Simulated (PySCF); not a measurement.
PySCF was given this input:
```python
from pyscf import gto, scf, mp

mol = gto.Mole()
mol.atom = '''
    C    -0.00358310   -0.00726810    1.44953113
    C    -0.00031404   -0.00063701    0.12704302
    H    -0.00279626    0.90390212    2.02374365
    H    -0.00718605   -0.92415062    2.01456675
    C     0.00471228    1.26727735   -0.67219236
    H     0.00522655    2.14004904   -0.02485143
    H     0.88583506    1.30548006   -1.31233657
    H    -0.87305594    1.30972549   -1.31666310
    C    -0.00135772   -1.26047284   -0.68488177
    H    -0.00505058   -2.13969210   -0.04633590
    H    -0.87930414   -1.29223249   -1.32972503
    H     0.87958687   -1.29647792   -1.32539850
'''
mol.basis = '6-31g**'
mol.verbose = 4
mol.build()

mf = scf.RHF(mol)
mf.kernel()

pt = mp.MP2(mf, frozen=4)
pt.kernel()
print('E(MP2) = %.10f' % pt.e_tot)
```

What does this run give for the SCF-reference HOMO energy, MP2 correlation energy, SCF-reference Mulliken (on the basis functions themselves) charges in atom order?


```
Item                                                                                                                                                                                         Value
--------------------------------------------------------------------------------  ----------------------------------------------------------------------------------------------------------------
SCF-reference HOMO energy                                                                                                                                                                 -9.35 eV
MP2 correlation energy                                                                                                                                                                  -0.5624 Eh
SCF-reference Mulliken (on the basis functions themselves) charges in atom order  C1 -0.32, C2 0.06, H3 0.12, H4 0.12, C5 -0.35, H6 0.12, H7 0.12, H8 0.12, C9 -0.35, H10 0.12, H11 0.12, H12 0.12
```
